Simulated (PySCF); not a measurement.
**One molecule, a ladder of functionals, a line**

Molecule: `C=C[C@H](Cl)[GeH3]`, C$_{3}$H$_{7}$ClGe.

Atoms are numbered as in `[CH2:1]=[CH:2][C@H:3]([Cl:4])[GeH3:5]` (H(Xn): hydrogen on atom n). Ha(C1) is cis to C3; Hb(C1) is trans to C3.

GIAO shieldings (ppm, equivalent atoms averaged) in PySCF 2.14.0 with density-fitted response routines on the PBE0-D3(BJ)/def2-SVP geometry, basis pcSseg-1, gas phase, non-relativistic:

| functional | exact exchange (%) | σ(C3) | σ(Cl4) | σ(Ge5) |
| --- | --- | --- | --- | --- |
| BLYP | 0 | 116.0 | 738.1 | 1443.7 |
| BP86 | 0 | 122.2 | 750.3 | 1458.3 |
| PBE | 0 | 123.1 | 751.3 | 1464.7 |
| B3LYP | 20 | 123.4 | 772.4 | 1486.8 |
| PBE0 | 25 | 131.5 | 792.5 | 1517.5 |
| mPW1PW91 | 25 | 130.5 | 791.5 | 1510.0 |
| HF | 100 | 147.3 | 885.2 | 1655.0 |

(1) Fit each shielding as a line in the percentage of exact exchange.

(2) What does the line predict for BHandHLYP (50 %), and what does the run give?

## Answers

(1) σ(C3) = 121.1 + 0.27 x (rms 3.0 ppm); σ(Cl4) = 749.3 + 1.39 x (rms 6.4 ppm); σ(Ge5) = 1456.6 + 2.00 x (rms 8.1 ppm). The functionals also differ in their semilocal parts, which the line can't hold; Hartree–Fock has no correlation at all.

(2) σ(C3): 134.6 predicted, 132.8 computed; σ(Cl4): 818.8 predicted, 817.4 computed; σ(Ge5): 1556.6 predicted, 1551.5 computed ppm.

Timing: 8 timed runs behind this (inputs of 12 atoms) took 4.2 to 11 s of wall time each (median 7.7 s), on one thread of AMD EPYC 9R45. For example: HF/pcSseg-1 NMR shielding, 4.2 s; PBE0/pcSseg-1 NMR shielding, 7.5 s; BHandHLYP/pcSseg-1 NMR shielding, 7.6 s; mPW1PW91/pcSseg-1 NMR shielding, 7.7 s; PBE/pcSseg-1 NMR shielding, 11 s; BP86/pcSseg-1 NMR shielding, 11 s. This isn't a like-for-like benchmark. The hosts were shared with other jobs.
